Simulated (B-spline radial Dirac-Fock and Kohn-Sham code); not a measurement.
Dipole and non-dipole photoemission parameters of Sg⁴⁺ 4p3/2

System: seaborgium as Sg⁴⁺, configuration 1s2 2s2 2p6 3s2 3p6 3d10 4s2 4p6 4d10 4f14 5s2 5p6 5d10 5f14 6s2 6p6 6d2 (predicted ground configuration); threshold 1708.2 eV (orbital energy of the model). Method: Dirac-Hartree-Slater photoionisation with a Latter tail; cross sections with all multipoles, angular parameters from the dipole term and its interference with E2. Computed with a B-spline atomic structure program.

```tsv
hν (eV)	σ (kb)	β	γ	δ
1790	102	-0.285	-0.279	0.248
2000	89.4	0.233	0.130	0.176
3840	34.6	1.232	0.305	0.002
3920	33.5	1.248	0.291	0.000
4000	?	?	?	?
5150	20.9	1.423	0.101	-0.005
7100	11.6	1.568	-0.043	0.006
7470	10.5	1.587	-0.052	0.008
8240	8.63	1.619	-0.056	0.014
12000	3.92	1.713	0.105	0.036
13300	3.14	1.731	0.199	0.042
```

Question: Give the values at 4000 eV.

Answer: σ = 32.4 kb, β = 1.263, γ = 0.277, δ = -0.001.
